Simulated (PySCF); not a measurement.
Species: RuCp(CO)2F, C₇H₅FO₂Ru (singlet state).
Bonds: Ru1–C2, Ru1–C3, Ru1–C4, Ru1–C5, Ru1–C6, Ru1–C12, Ru1–C14, Ru1–F16, C2–C3, C2–C6, C3–C4, C4–C5, C5–C6, C12–O13, C14–O15. Hydrogens: H7 on C2; H8 on C3; H9 on C4; H10 on C5; H11 on C6.

NICS is the negative of the GIAO shielding at a point without a nucleus: at the ring centre (0) and 1 Å above and below it (1); zz is the component along the ring normal. Level: GIAO B3LYP/pcSseg-1 (def2-TZVP on Ru) (PySCF, non-relativistic apart from core potentials, gas phase) on the PBE0-D3(BJ)/def2-SVP geometry, one conformer. Atoms past krypton carry core potentials. Spin–orbit coupling is left out although an atom past zinc is present.

Ring bond lengths (Å): C2–C3 1.440, C3–C4 1.421, C4–C5 1.440, C5–C6 1.418, C6–C2 1.419.

Task: Give the NICS values of each ring in ppm.

Result: 
```
          ring                   type  NICS(0)  NICS(1), two faces  NICS(1)zz, two faces  rms pucker (Å)  centre to ring atoms, mean (Å)
C2–C3–C4–C5–C6  5-membered carbocycle    -23.2       -11.2 / -44.8          -25.5 / 22.0            0.00                            1.21
```

Task: What do they say, and how far can they be read as aromaticity?

Result: 
- C2–C3–C4–C5–C6: mean NICS(1)zz -1.8 ppm, near zero. C2, C3, C4, C5, C6 have four or more neighbours; no verdict on aromaticity is drawn. The two faces differ by 47.5 ppm, so no symmetry operation interchanges them.

Task: What is the mean of the two in-plane components of NICS at the second NICS(1) probe listed for ring C2–C3–C4–C5–C6, 1 Å off the ring?

Result: The isotropic value is a third of the trace: (3 × -44.8 − (22.0))/2 = -78.2 ppm.

Task: Give the inner angles of the rings.

Result: 
- C2–C3–C4–C5–C6: C2 107.3°, C3 108.1°, C4 108.0°, C5 107.3°, C6 109.3°; sum 540.0° against 540° for a flat convex ring.

Task: How shielded are the nuclei of the rings and their hydrogens (means over atoms taken as equivalent)?

Result: 
| atoms | environment | σ isotropic (ppm) |
| --- | --- | --- |
| C2 (×5) | carbon bonded to 2 C, Ru and H | 85.8 |
| H7 (×5) | hydrogen on carbon | 26.42 |

Task: How do the values depend on the level or the medium?

Result: 
```csv
level,"NICS(0), C2–C3–C4–C5–C6","mean NICS(1)zz, C2–C3–C4–C5–C6"
"B3LYP/pcSseg-1 (def2-TZVP on Ru), gas",-23.2,-1.8
"PBE0/pcSseg-1 (def2-TZVP on Ru), gas",-23.7,-2.5
```

The geometry is the same throughout.

Wall-clock times with 16 atoms in the input: B3LYP/pcSseg-1 Ru:def2-TZVP NMR shielding, 2.8 min; PBE0/pcSseg-1 Ru:def2-TZVP NMR shielding, 3.6 min. They ran on one thread of Intel Xeon at 2.5 GHz. This isn't a like-for-like benchmark. The hosts were shared, so the times are rough.
